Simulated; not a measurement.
Results of a calculation; reference values are marked as such.
Question: All-electron atom: At+ in [Hg] 6p4. Code: a radial shooting solver on a logarithmic mesh with Libxc functionals. Model: Dirac Kohn-Sham, LDA (Slater exchange, Perdew-Wang correlation), spin-unpolarised, spherical densities, finite nucleus; open shells fill j = l - 1/2 first; Fermi nuclear charge, rms radius 5.5391 fm. Some entries of the table are withheld. Estimate them.

orbital,occ.,eigenvalue (eV),<r> (bohr)
1s1/2,2,-95606.46,0.01530
2s1/2,2,-17326.12,0.06363
2p1/2,2,-16676.68,0.05198
2p3/2,4,-14079.71,0.06127
3s1/2,2,(1),0.1654
3p1/2,2,-3935.633,0.1560
3p3/2,4,-3350.332,0.1729
3d3/2,4,-2861.160,0.1498
3d5/2,6,-2737.960,0.1549
4s1/2,2,-1002.288,0.3634
4p1/2,2,-871.5329,0.3634
4p3/2,4,-725.1049,0.3986
4d3/2,4,-511.7667,(2)
4d5/2,6,-484.4513,(3)
4f5/2,6,-206.1172,(4)
4f7/2,8,-199.6180,(5)
5s1/2,2,(6),0.7889
5p1/2,2,-147.2888,0.8339
5p3/2,4,-117.2109,0.9205
5d3/2,4,-50.3149,1.102
5d5/2,6,-46.3721,1.140
6s1/2,2,-27.6415,1.926
6p1/2,2,-16.8887,2.274
6p3/2,2,-13.5171,2.575

Answer: 
(1) 3s1/2 eigenvalue (eV): -4232.760
(2) 4d3/2 <r> (bohr): 0.4002
(3) 4d5/2 <r> (bohr): 0.4113
(4) 4f5/2 <r> (bohr): 0.4150
(5) 4f7/2 <r> (bohr): 0.4209
(6) 5s1/2 eigenvalue (eV): -194.2397

Run time: the calculation behind this took 0.19 s of wall time on one thread (processor not recorded).
